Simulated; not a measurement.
Reactions of GeH₇NSSi, SMILES `N[SiH2][GeH2][SH]`.

Computed with an electronic-structure code on PBE0-D4/def2-TZVP structures; ΔE is electronic, products minus reactants. CCSD(T)/CBS is the MP2 limit (def2-TZVPP, def2-QZVPP) plus CCSD(T) − MP2 in def2-TZVPP, frozen cores. This one scheme is used for every species. DFT in def2-TZVPP. For Ge outer-core shells are correlated without core-valence functions, which leaves a few kJ/mol of doubt a bond. Scalar relativity is left out up to krypton. Each species was taken in one conformer, which may not be the lowest. Close contacts that the SMILES don't draw, and that count in the energies: H···Al 2.00 Å in `N[SiH2][AlH][S][SiH3]`.

| reaction | ωB97X-V (eV) | CCSD/CBS(def2) (eV) |
| --- | --- | --- |
| `N[SiH2][GeH2][SH]` + `N[SiH](O)F` → `N[SiH2]O[SiH](N)F` + `[SH][GeH3]` | -1.20 | -1.20 |
| `N[SiH2][GeH2][SH]` + `[OH][GeH3]` → `N[SiH2][O][GeH3]` + `[SH][GeH3]` | -1.14 | -1.17 |
| `N[SiH2][GeH2][SH]` + `N[SiH](S)Cl` → `N[SiH2]S[SiH](N)Cl` + `[SH][GeH3]` | -0.68 | -0.64 |
| `N[SiH2][GeH2][SH]` + `CO[SiH2][SiH3]` → `N[SiH2]O[SiH2][SiH3]` + `[CH3][GeH2][SH]` | -2.07 | -2.16 |
| `N[SiH2][GeH2][SH]` + `ClCCl` → `[SH][GeH2][CH](Cl)Cl` + `N[SiH3]` | 0.33 | 0.32 |
| `N[SiH2][GeH2][SH]` + `[CH3][AlH][S][SiH3]` → `[CH3][GeH2][SH]` + `N[SiH2][AlH][S][SiH3]` | 0.26 | 0.31 |
| `N[SiH2][GeH2][SH]` + `N=C[SiH2]O` → `O[SiH2][GeH2][SH]` + `N=C[SiH2]N` | 0.13 | 0.13 |
| `N[SiH2][GeH2][SH]` + `N[Si](O)(Cl)Cl` → `N[SiH2]O[Si](N)(Cl)Cl` + `[SH][GeH3]` | -1.24 | -1.25 |
| `N[SiH2][GeH2][SH]` + `OBF` → `N[SiH2]OBF` + `[SH][GeH3]` | -0.99 | -1.00 |
| `N[SiH2][GeH2][SH]` + `C[SiH2]Cl` → `N[SiH2]C[SiH2]Cl` + `[SH][GeH3]` | 0.07 | 0.08 |

Q: Give the CCSD(T)/CBS values in the same order. (An estimate is asked.)

A: Computed: -1.18, -1.14, -0.66, -2.15, 0.30, 0.28, 0.14, -1.23, -0.97, 0.08 eV.

Largest T1 diagnostic: 0.013, for `OBF`.

Wall-clock times of runs on species here (5 to 14 atoms): PBE0-D4/def2-TZVPP single point (25 runs), 0.4 to 6 s each on 2 to 4 threads, plus one NVIDIA H100 GPU for 4 of the runs; PBE0-D4/def2-TZVP vibrational analysis (13 runs), 11 s to 2.9 min each on 2 to 4 threads. They ran on various AMD EPYC, Arm Neoverse and Intel Xeon processors (where recorded). Some hosts and some GPUs were shared with other jobs. The program was a development build.
